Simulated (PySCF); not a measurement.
## Where the electron goes

Species: AlMe2(acac), C7H13AlO2.
Structure used (PBE0-D3(BJ)/def2-SVP), in Å, numbered top down from 1:
```xyz
23
C7H13AlO2 angstrom
Al     1.2061   -0.0197    0.8540
C      0.9623   -0.0606    2.7968
H     -0.0962    0.0439    3.0891
H      1.5204    0.7485    3.2983
H      1.3260   -1.0092    3.2282
C      2.9735   -0.0111    0.0108
H      2.9176   -0.1207   -1.0853
H      3.6133   -0.8275    0.3874
H      3.5122    0.9304    0.2150
O      0.1688    1.3472    0.1209
C     -0.8707    1.2479   -0.6078
C     -1.4881    2.5421   -1.0326
C     -1.4304    0.0251   -1.0086
C     -0.8882   -1.2175   -0.6434
C     -1.5272   -2.4895   -1.1031
O      0.1505   -1.3528    0.0791
H     -2.3802    2.4044   -1.6550
H     -1.7489    3.1243   -0.1355
H     -0.7387    3.1299   -1.5849
H     -2.3233    0.0401   -1.6319
H     -2.4154   -2.3205   -1.7233
H     -1.7996   -3.0896   -0.2213
H     -0.7867   -3.0757   -1.6686
```

Theory: PySCF, TDDFT CAM-B3LYP/def2-SVPD, vertical, gas phase, core orbitals frozen in the response.

Frontier orbitals with the atoms that hold most of them (Löwdin shares over 4%, at most four atoms; ? is withheld):

```csv
orbital,ε (eV),atoms
LUMO+2,1.50,"Al1 20%, H20 10%, C13 9%, C15 7%"
LUMO+1,0.66,"Al1 36%, C12 8%, C15 8%, C13 8%"
LUMO,-0.84,?
HOMO,?,"C2 20%, C6 19%, Al1 12%, C13 12%"
HOMO-1,-8.97,?
HOMO-2,-9.83,"C6 24%, C2 24%, Al1 17%, O16 6%"
HOMO-3,-9.88,"O10 31%, O16 30%, C13 8%, C11 7%"
```

(1) Give the leading atoms of the HOMO-1.

(2) Give the leading atoms of the LUMO.

(3) What is the HOMO energy, and the HOMO–LUMO gap?

Results:

(1) C13 (bonded to 2 C and H) 25%; C6 (bonded to Al and 3 H) 10%; C2 (bonded to Al and 3 H) 9%; C11 (bonded to 2 C and O) 9%.

(2) C14 (bonded to 2 C and O) 24%; C11 (bonded to 2 C and O) 24%; O16 (bonded to Al and C) 13%; O10 (bonded to Al and C) 13%. By element: carbon 48% or more, oxygen 26%.

(3) ε(HOMO) = -8.05 eV; the gap is 7.21 eV (0.2651 hartree).

Q: How does S1 compare with the orbital gap of 7.21 eV?

A: S1 is at 4.43 eV (f = 0.112), 2.79 eV below the gap, made of HOMO→LUMO (94%). 

Q: Give energy, strength and leading configuration of S1, S3 and S5, and follow the Löwdin shares of the leading atoms from the occupied to the empty orbital.

A: 
- S1 (4.43 eV, f 0.112), HOMO→LUMO (94%): C2 20% → at most 13%, C6 19% → at most 13%, C14 at most 13% → 24%, C11 at most 13% → 24%
- S3 (5.44 eV, f 0.189), HOMO-1→LUMO (94%): C13 25% → at most 13%, C6 10% → at most 13%, C14 at most 10% → 24%, C11 9% → 24%
- S5 (6.27 eV, f 0.016), HOMO→LUMO+1 (87%): C2 20% → at most 8%, C6 19% → at most 8%, Al1 12% → 36%, C12 at most 13% → 8%

One conformer stands for the species.

The TDDFT CAM-B3LYP/def2-SVPD run behind this (23 atoms in its input) took 76 s of wall time on 2 threads of Intel Xeon 6975P-C, with a peak memory of 2.2 GiB. The host was shared with other jobs.
